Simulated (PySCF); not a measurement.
PySCF input (M06-2X/def2-TZVPD):

```python
from pyscf import gto, scf, dft

mol = gto.M(
    atom='''
    C    -1.55014401    0.01612694   -0.03329130
    Se    0.44456922   -0.00462508    0.00954768
    H    -1.92706299   -0.59608292   -0.85700175
    H    -1.92491067    1.03442984   -0.16736923
    H    -1.96251570   -0.37785583    0.89949748
    ''',
    basis='def2-tzvpd',
    charge=-1,
    spin=0,
    verbose=4,
)

mf = dft.RKS(mol, xc='m062x').density_fit(auxbasis='def2-universal-jkfit')
mf.grids.level = 4
mf.conv_tol = 1e-9
mf.max_cycle = 100
mf.max_memory = 1500
mf.kernel()
if not mf.converged:
    mf = mf.newton()
    mf.kernel(mf.make_rdm1())
mf.analyze()
```

Output:

```
PySCF version 2.14.0

[INPUT] verbose = 4
[INPUT] num. atoms = 5
[INPUT] num. electrons = 44
[INPUT] charge = -1
[INPUT] spin (= nelec alpha-beta = 2S) = 0
[INPUT] symmetry False subgroup None
[INPUT] Mole.unit = angstrom
[INPUT] Symbol           X                Y                Z      unit          X                Y                Z       unit  Magmom
[INPUT]  1 C     -1.550144010000   0.016126940000  -0.033291300000 AA   -2.929347632535   0.030475499827  -0.062911439331 Bohr   0.0
[INPUT]  2 Se     0.444569220000  -0.004625080000   0.009547680000 AA    0.840114069212  -0.008740134504   0.018042500325 Bohr   0.0
[INPUT]  3 H     -1.927062990000  -0.596082920000  -0.857001750000 AA   -3.641621275885  -1.126433466331  -1.619498595773 Bohr   0.0
[INPUT]  4 H     -1.924910670000   1.034429840000  -0.167369230000 AA   -3.637553980553   1.954789092678  -0.316282006379 Bohr   0.0
[INPUT]  5 H     -1.962515700000  -0.377855830000   0.899497480000 AA   -3.708617188159  -0.714044033270   1.699803886936 Bohr   0.0

nuclear repulsion = 84.5259689681049
number of shells = 47
number of NR pGTOs = 197
number of NR cGTOs = 121
basis = def2-tzvpd
ecp = {}

******** <class 'pyscf.df.df_jk.DFRKS'> ********
method = DFRKS
initial guess = minao
damping factor = 0
level_shift factor = 0
DIIS = <class 'pyscf.scf.diis.CDIIS'>
diis_start_cycle = 1
diis_space = 8
diis_damp = 0
SCF conv_tol = 1e-09
SCF conv_tol_grad = None
SCF max_cycles = 100
direct_scf = False
XC library pyscf.dft.libxc version 7.1.2
    S. Lehtola, C. Steigemann, M. J. T. Oliveira, and M. A. L. Marques,  SoftwareX 7, 1–5 (2018)
XC functionals = m062x
    Y. Zhao and D. G. Truhlar,  Theor. Chem. Acc. 120, 215 (2008)
    Y. Zhao and D. G. Truhlar,  Theor. Chem. Acc. 120, 215 (2008)
radial grids:
    Treutler-Ahlrichs [JCP 102, 346 (1995); DOI:10.1063/1.469408] (M4) radial grids

becke partition: Becke, JCP 88, 2547 (1988); DOI:10.1063/1.454033
pruning grids: <function nwchem_prune>
grids dens level: 4
symmetrized grids: False
atomic radii adjust function: <function treutler_atomic_radii_adjust>
small_rho_cutoff = 0
Set gradient conv threshold to 3.16228e-05
Initial guess from minao.
tot grids = 105920
******** <class 'pyscf.df.df.DF'> ********
auxbasis = def2-universal-jkfit
init E= -2440.4530441409
  HOMO = -0.260269093244014  LUMO = -0.0295769301491511  gap/eV = 6.27745
cycle= 1 E= -2441.46157243366  delta_E= -1.01  |g|= 0.319  |ddm|= 1.73
  HOMO = 0.0563982483272688  LUMO = 0.151480271422987  gap/eV = 2.58731
cycle= 2 E= -2441.48538629789  delta_E= -0.0238  |g|= 0.298  |ddm|= 1.12
  HOMO = -0.0262354993821275  LUMO = 0.145324296932063  gap/eV = 4.66838
cycle= 3 E= -2441.51478434596  delta_E= -0.0294  |g|= 0.062  |ddm|= 0.397
  HOMO = -0.0326457514152329  LUMO = 0.143185117008365  gap/eV = 4.78460
cycle= 4 E= -2441.51505889595  delta_E= -0.000275  |g|= 0.00701  |ddm|= 0.0901
  HOMO = -0.0333803871304065  LUMO = 0.142512678971553  gap/eV = 4.78629
cycle= 5 E= -2441.51507641688  delta_E= -1.75e-05  |g|= 0.00274  |ddm|= 0.0417
  HOMO = -0.0331719826942804  LUMO = 0.142544638000771  gap/eV = 4.78149
cycle= 6 E= -2441.51507841785  delta_E= -2e-06  |g|= 0.00151  |ddm|= 0.00476
  HOMO = -0.0330960640700336  LUMO = 0.142539900520923  gap/eV = 4.77930
cycle= 7 E= -2441.51507910489  delta_E= -6.87e-07  |g|= 0.000146  |ddm|= 0.00206
  HOMO = -0.0330547271667912  LUMO = 0.142544411776157  gap/eV = 4.77830
cycle= 8 E= -2441.51507912401  delta_E= -1.91e-08  |g|= 2.79e-05  |ddm|= 0.000959
  HOMO = -0.033051969389994  LUMO = 0.142542044267028  gap/eV = 4.77816
cycle= 9 E= -2441.51507912458  delta_E= -5.73e-10  |g|= 5.94e-06  |ddm|= 0.000136
  HOMO = -0.0330528651933979  LUMO = 0.142542265416633  gap/eV = 4.77819
Extra cycle  E= -2441.51507912459  delta_E= -6.37e-12  |g|= 4.41e-06  |ddm|= 2.47e-05
converged SCF energy = -2441.51507912459
**** SCF Summaries ****
Total Energy =                       -2441.515079124589192
Nuclear Repulsion Energy =              84.525968968104905
One-electron Energy =                -3576.414374712950121
Two-electron Energy =                 1050.373326620256194
Two-electron Coulomb Energy =         1144.302637406212398
DFT Exchange-Correlation Energy =      -93.929310785956176
HOMO-LUMO gap [eV] =                     4.778186882261877
**** MO energy ****
MO #1   energy= -456.050378044977  occ= 2
MO #2   energy= -58.6169499957508  occ= 2
MO #3   energy= -52.673124044989   occ= 2
MO #4   energy= -52.6710614517964  occ= 2
MO #5   energy= -52.6710613975834  occ= 2
MO #6   energy= -10.3611326620974  occ= 2
MO #7   energy= -7.85135376743358  occ= 2
MO #8   energy= -5.79155690647571  occ= 2
MO #9   energy= -5.78345245986425  occ= 2
MO #10  energy= -5.78345230388346  occ= 2
MO #11  energy= -2.06166487856937  occ= 2
MO #12  energy= -2.05851247864166  occ= 2
MO #13  energy= -2.05851240744105  occ= 2
MO #14  energy= -2.05090939558507  occ= 2
MO #15  energy= -2.05090921772341  occ= 2
MO #16  energy= -0.612890246597345 occ= 2
MO #17  energy= -0.444148089317789 occ= 2
MO #18  energy= -0.287924094170899 occ= 2
MO #19  energy= -0.287923036005559 occ= 2
MO #20  energy= -0.161102778484199 occ= 2
MO #21  energy= -0.0330539686905455 occ= 2
MO #22  energy= -0.0330528651933979 occ= 2
MO #23  energy= 0.142542265416633  occ= 0
MO #24  energy= 0.17120997366271   occ= 0
MO #25  energy= 0.172968138253004  occ= 0
MO #26  energy= 0.172968502797536  occ= 0
MO #27  energy= 0.227110552797491  occ= 0
MO #28  energy= 0.25263750606612   occ= 0
MO #29  energy= 0.252637904692299  occ= 0
MO #30  energy= 0.281019568334833  occ= 0
MO #31  energy= 0.285336152268956  occ= 0
MO #32  energy= 0.28533644222828   occ= 0
MO #33  energy= 0.331859658555777  occ= 0
MO #34  energy= 0.331860214981184  occ= 0
MO #35  energy= 0.339622094431955  occ= 0
MO #36  energy= 0.354593061700631  occ= 0
MO #37  energy= 0.354593460483319  occ= 0
MO #38  energy= 0.385389637523804  occ= 0
MO #39  energy= 0.417497593730966  occ= 0
MO #40  energy= 0.425183379258474  occ= 0
MO #41  energy= 0.425183748349324  occ= 0
MO #42  energy= 0.425319714623915  occ= 0
MO #43  energy= 0.458447171797735  occ= 0
MO #44  energy= 0.466454235324193  occ= 0
MO #45  energy= 0.466454857903008  occ= 0
MO #46  energy= 0.502165729899382  occ= 0
MO #47  energy= 0.526134658323643  occ= 0
MO #48  energy= 0.526134850090077  occ= 0
MO #49  energy= 0.547948442499101  occ= 0
MO #50  energy= 0.547948933207877  occ= 0
MO #51  energy= 0.577525381274402  occ= 0
MO #52  energy= 0.606051115850435  occ= 0
MO #53  energy= 0.606054948939519  occ= 0
MO #54  energy= 0.655448462062275  occ= 0
MO #55  energy= 0.65545015240452   occ= 0
MO #56  energy= 0.691735544047095  occ= 0
MO #57  energy= 0.691736043139353  occ= 0
MO #58  energy= 0.710804575727247  occ= 0
MO #59  energy= 0.775862599624858  occ= 0
MO #60  energy= 0.832637367339029  occ= 0
MO #61  energy= 0.8398338846515    occ= 0
MO #62  energy= 0.839836207325369  occ= 0
MO #63  energy= 0.895457157044732  occ= 0
MO #64  energy= 0.906513569930579  occ= 0
MO #65  energy= 0.906516797122026  occ= 0
MO #66  energy= 1.10751679845573   occ= 0
MO #67  energy= 1.10751771399631   occ= 0
MO #68  energy= 1.20608547298219   occ= 0
MO #69  energy= 1.26691910755262   occ= 0
MO #70  energy= 1.26692235515928   occ= 0
MO #71  energy= 1.32051644680626   occ= 0
MO #72  energy= 1.58553882421807   occ= 0
MO #73  energy= 1.58554603057254   occ= 0
MO #74  energy= 1.59537743372743   occ= 0
MO #75  energy= 1.59538114370987   occ= 0
MO #76  energy= 1.60571069758627   occ= 0
MO #77  energy= 1.65819578761214   occ= 0
MO #78  energy= 1.66322772078652   occ= 0
MO #79  energy= 1.72798972562615   occ= 0
MO #80  energy= 1.72799221300046   occ= 0
MO #81  energy= 1.78318915499122   occ= 0
MO #82  energy= 1.78319689178846   occ= 0
MO #83  energy= 1.83631376258521   occ= 0
MO #84  energy= 1.85126197092878   occ= 0
MO #85  energy= 1.85126817971787   occ= 0
MO #86  energy= 1.86089638220195   occ= 0
MO #87  energy= 1.95141495250315   occ= 0
MO #88  energy= 1.97277872442061   occ= 0
MO #89  energy= 1.97278553163918   occ= 0
MO #90  energy= 2.04578103121207   occ= 0
MO #91  energy= 2.19841247887617   occ= 0
MO #92  energy= 2.29010266533522   occ= 0
MO #93  energy= 2.29010823643513   occ= 0
MO #94  energy= 2.37927647556341   occ= 0
MO #95  energy= 2.55782110233057   occ= 0
MO #96  energy= 2.55782298483727   occ= 0
MO #97  energy= 2.67770065764524   occ= 0
MO #98  energy= 2.67770645151329   occ= 0
MO #99  energy= 2.85458083470519   occ= 0
MO #100 energy= 2.8546046793942    occ= 0
MO #101 energy= 2.89245814401199   occ= 0
MO #102 energy= 3.09229348165615   occ= 0
MO #103 energy= 3.35791164227885   occ= 0
MO #104 energy= 3.35791238390459   occ= 0
MO #105 energy= 3.47770333709634   occ= 0
MO #106 energy= 3.47770530546898   occ= 0
MO #107 energy= 3.47788115474889   occ= 0
MO #108 energy= 3.52452125817954   occ= 0
MO #109 energy= 3.77287504907376   occ= 0
MO #110 energy= 3.77289141760052   occ= 0
MO #111 energy= 3.80133230872162   occ= 0
MO #112 energy= 3.92624999306247   occ= 0
MO #113 energy= 3.92626672532263   occ= 0
MO #114 energy= 4.0891710157475    occ= 0
MO #115 energy= 4.08917285344338   occ= 0
MO #116 energy= 4.32254686981872   occ= 0
MO #117 energy= 4.49130156698285   occ= 0
MO #118 energy= 4.49140086257233   occ= 0
MO #119 energy= 4.66769004989529   occ= 0
MO #120 energy= 7.21204007736386   occ= 0
MO #121 energy= 22.5528494873758   occ= 0
 ** Mulliken pop on meta-lowdin orthogonal AOs  **
 ** Mulliken pop  **
pop of  0 C 1s            1.99995
pop of  0 C 2s            1.07969
pop of  0 C 3s            0.00249
pop of  0 C 4s            0.00350
pop of  0 C 5s            0.00100
pop of  0 C 6s            0.00024
pop of  0 C 2px           1.09103
pop of  0 C 2py           1.11560
pop of  0 C 2pz           1.11560
pop of  0 C 3px           0.00016
pop of  0 C 3py           0.00142
pop of  0 C 3pz           0.00142
pop of  0 C 4px           0.00023
pop of  0 C 4py           0.00003
pop of  0 C 4pz           0.00003
pop of  0 C 3dxy          0.00315
pop of  0 C 3dyz          0.00063
pop of  0 C 3dz^2         0.00065
pop of  0 C 3dxz          0.00319
pop of  0 C 3dx2-y2       0.00076
pop of  0 C 4dxy          0.00112
pop of  0 C 4dyz          0.00020
pop of  0 C 4dz^2         0.00024
pop of  0 C 4dxz          0.00112
pop of  0 C 4dx2-y2       0.00034
pop of  0 C 5dxy          0.00235
pop of  0 C 5dyz          0.00017
pop of  0 C 5dz^2         0.00022
pop of  0 C 5dxz          0.00239
pop of  0 C 5dx2-y2       0.00037
pop of  0 C 4f-3          0.00006
pop of  0 C 4f-2          0.00004
pop of  0 C 4f-1          0.00067
pop of  0 C 4f+0          0.00006
pop of  0 C 4f+1          0.00039
pop of  0 C 4f+2          0.00006
pop of  0 C 4f+3          0.00058
pop of  1 Se 1s           1.99997
pop of  1 Se 2s           1.99957
pop of  1 Se 3s           1.99841
pop of  1 Se 4s           1.87312
pop of  1 Se 5s           0.00836
pop of  1 Se 6s           0.00131
pop of  1 Se 7s           0.00098
pop of  1 Se 2px          1.99998
pop of  1 Se 2py          1.99999
pop of  1 Se 2pz          1.99999
pop of  1 Se 3px          1.99983
pop of  1 Se 3py          1.99988
pop of  1 Se 3pz          1.99988
pop of  1 Se 4px          0.98294
pop of  1 Se 4py          1.94606
pop of  1 Se 4pz          1.94572
pop of  1 Se 5px          0.00185
pop of  1 Se 5py          0.02854
pop of  1 Se 5pz          0.02853
pop of  1 Se 6px          0.00013
pop of  1 Se 6py          0.00123
pop of  1 Se 6pz          0.00123
pop of  1 Se 7px          0.00032
pop of  1 Se 7py          0.00039
pop of  1 Se 7pz          0.00039
pop of  1 Se 3dxy         1.99996
pop of  1 Se 3dyz         1.99997
pop of  1 Se 3dz^2        1.99997
pop of  1 Se 3dxz         1.99996
pop of  1 Se 3dx2-y2      1.99996
pop of  1 Se 4dxy         0.00023
pop of  1 Se 4dyz         0.00002
pop of  1 Se 4dz^2        0.00137
pop of  1 Se 4dxz         0.00024
pop of  1 Se 4dx2-y2      0.00408
pop of  1 Se 5dxy         0.00080
pop of  1 Se 5dyz         0.00002
pop of  1 Se 5dz^2        0.00006
pop of  1 Se 5dxz         0.00080
pop of  1 Se 5dx2-y2      0.00015
pop of  1 Se 6dxy         0.00106
pop of  1 Se 6dyz         0.00002
pop of  1 Se 6dz^2        0.00005
pop of  1 Se 6dxz         0.00106
pop of  1 Se 6dx2-y2      0.00012
pop of  1 Se 7dxy         0.00037
pop of  1 Se 7dyz         0.00001
pop of  1 Se 7dz^2        0.00003
pop of  1 Se 7dxz         0.00037
pop of  1 Se 7dx2-y2      0.00007
pop of  1 Se 4f-3         0.00032
pop of  1 Se 4f-2         0.00001
pop of  1 Se 4f-1         0.00002
pop of  1 Se 4f+0         0.00013
pop of  1 Se 4f+1         0.00012
pop of  1 Se 4f+2         0.00021
pop of  1 Se 4f+3         0.00020
pop of  2 H 1s            0.90464
pop of  2 H 2s            0.00342
pop of  2 H 3s            0.00213
pop of  2 H 2px           0.00080
pop of  2 H 2py           0.00028
pop of  2 H 2pz           0.00047
pop of  2 H 3px           0.00061
pop of  2 H 3py           0.00027
pop of  2 H 3pz           0.00021
pop of  3 H 1s            0.90464
pop of  3 H 2s            0.00342
pop of  3 H 3s            0.00213
pop of  3 H 2px           0.00080
pop of  3 H 2py           0.00072
pop of  3 H 2pz           0.00002
pop of  3 H 3px           0.00061
pop of  3 H 3py           0.00012
pop of  3 H 3pz           0.00036
pop of  4 H 1s            0.90464
pop of  4 H 2s            0.00342
pop of  4 H 3s            0.00213
pop of  4 H 2px           0.00079
pop of  4 H 2py           0.00012
pop of  4 H 2pz           0.00064
pop of  4 H 3px           0.00062
pop of  4 H 3py           0.00032
pop of  4 H 3pz           0.00015
 ** Mulliken atomic charges  **
charge of    0C =     -0.43111
charge of    1Se =     -0.83039
charge of    2H =      0.08717
charge of    3H =      0.08716
charge of    4H =      0.08716

WARN: System has nonzero charge -1; the dipole moment is origin-dependent.
Location of origin: [0. 0. 0.]

Dipole moment(X, Y, Z, Debye): -2.07221,  0.02154, -0.04449
```
